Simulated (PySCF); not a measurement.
## Spin-rotation constants: `C#C[P@@](=O)(O)CC(F)(F)F`, C$_{4}$H$_{4}$F$_{3}$O$_{2}$P

Geometry (Å), atoms numbered from 1 in this order:
```xyz
14

C     3.1708   -0.8130    0.5246
C     2.1065   -0.2603    0.4982
P     0.5665    0.6160    0.5599
O     0.3012    1.4005    1.7604
O     0.5941    1.4785   -0.7837
C    -0.6384   -0.7445    0.1951
C    -2.0090   -0.1687    0.4136
F    -2.1081    1.0653   -0.1107
F    -2.9798   -0.8974   -0.1657
F    -2.3293   -0.0704    1.7016
H     4.0995   -1.3071    0.5256
H     0.2482    2.3580   -0.6117
H    -0.4848   -1.5857    0.8699
H    -0.5380   -1.0719   -0.8392
```

Method used: PySCF 2.14.0, GIAO PBE0/pcSseg-1 magnetisability, rotational g tensor and spin-rotation constants, non-relativistic, gas phase. Geometry: GFN2-xTB.

(1) Give the nuclear spin-rotation constants along the inertial axes (H = +C I·J) beside the isotropic shieldings.

Answers

(1) Rotational constants 2.2093, 0.7358, 0.7039 GHz. A star marks the isotopologue with that one atom substituted, in its own axes.
```
atom  isotope  Caa (kHz)  Cbb (kHz)  Ccc (kHz)  mean (kHz)  σ (ppm)
  P3      31P      3.986      1.198      0.867       2.017    328.3
  F8      19F      3.541      0.709      0.918       1.723    245.7
  F9      19F      2.389      1.181      0.947       1.506    236.4
 F10      19F      3.405      0.959      0.782       1.716    240.8
 H11       1H     -0.032     -0.059     -0.084      -0.058     29.4
 H12       1H     -0.285      0.021     -0.086      -0.117     28.4
 H13       1H     -0.243      0.001     -0.060      -0.101     29.0
 H14       1H     -0.246     -0.079      0.018      -0.102     28.9
  C1     13C*      0.329      0.200      0.244       0.258     91.6
  C2     13C*      0.199      0.197      0.254       0.216    104.1
  O4     17O*     -0.480     -0.111     -0.127      -0.239    174.3
  O5     17O*     -0.420     -0.119     -0.067      -0.202    213.8
  C6     13C*      0.351      0.143      0.136       0.210    141.6
  C7     13C*      0.696      0.227      0.215       0.379     54.1
```
For the geometry as given, no vibrational averaging.

Cost: the PySCF run behind this (14 atoms in its input) needed 39 s on one thread of Intel Xeon Platinum 8488C, with a peak memory of 0.87 GiB. The host was shared with other jobs, which can slow a run.
